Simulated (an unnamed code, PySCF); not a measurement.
Molecule: C₂H₂Cl₃, charge 0, multiplicity 2. It need not be the lowest isomer of its formula. 
Structure (B3LYP-D3(BJ)/def2-TZVP (unnamed code) minimum search):
SMILES: ClC[C](Cl)Cl
```xyz
7

C     -1.1429    -0.4337    -0.3840
C      0.3169    -0.3841    -0.4301
Cl     1.2271    -1.2300     0.7428
Cl     1.0918     0.8958    -1.2554
Cl    -1.8466     0.7134     0.8840
H     -1.5772    -0.1179    -1.3272
H     -1.4943    -1.4211    -0.1023
```
Charge 0, spin multiplicity 2.

Dipole moments at this geometry, in debye (magnitudes).

```json
[
 {"level": "HF/def2-TZVPD", "program": "PySCF", "dipole (D)": "1.99"},
 {"level": "PBE/def2-TZVPD", "program": "unnamed code", "dipole (D)": "1.70"},
 {"level": "revPBE/def2-TZVPD", "program": "unnamed code", "dipole (D)": "1.71"},
 {"level": "r2SCAN/def2-TZVPD", "program": "PySCF", "dipole (D)": "1.77"},
 {"level": "B97M-V/def2-TZVPD", "program": "unnamed code", "dipole (D)": "1.78"},
 {"level": "B3LYP/def2-TZVPD", "program": "unnamed code", "dipole (D)": "1.75"},
 {"level": "PBE0/def2-TZVPD", "program": "unnamed code", "dipole (D)": "1.75"},
 {"level": "BHLYP/def2-TZVPD", "program": "unnamed code", "dipole (D)": "1.82"},
 {"level": "r2SCAN0/def2-TZVPD", "program": "unnamed code", "dipole (D)": "1.80"},
 {"level": "HSE06/def2-TZVPD", "program": "unnamed code", "dipole (D)": "1.75"},
 {"level": "LC-wPBE/def2-TZVPD", "program": "unnamed code", "dipole (D)": "1.77"},
 {"level": "wB97M-V/def2-TZVPD", "program": "unnamed code", "dipole (D)": "1.73"},
 {"level": "wB97X-V/def2-TZVPD", "program": "unnamed code", "dipole (D)": "1.77"},
 {"level": "CCSD(T)/aug-cc-pV(D+d)Z", "program": "unnamed code", "dipole (D)": "1.69"}
]
```
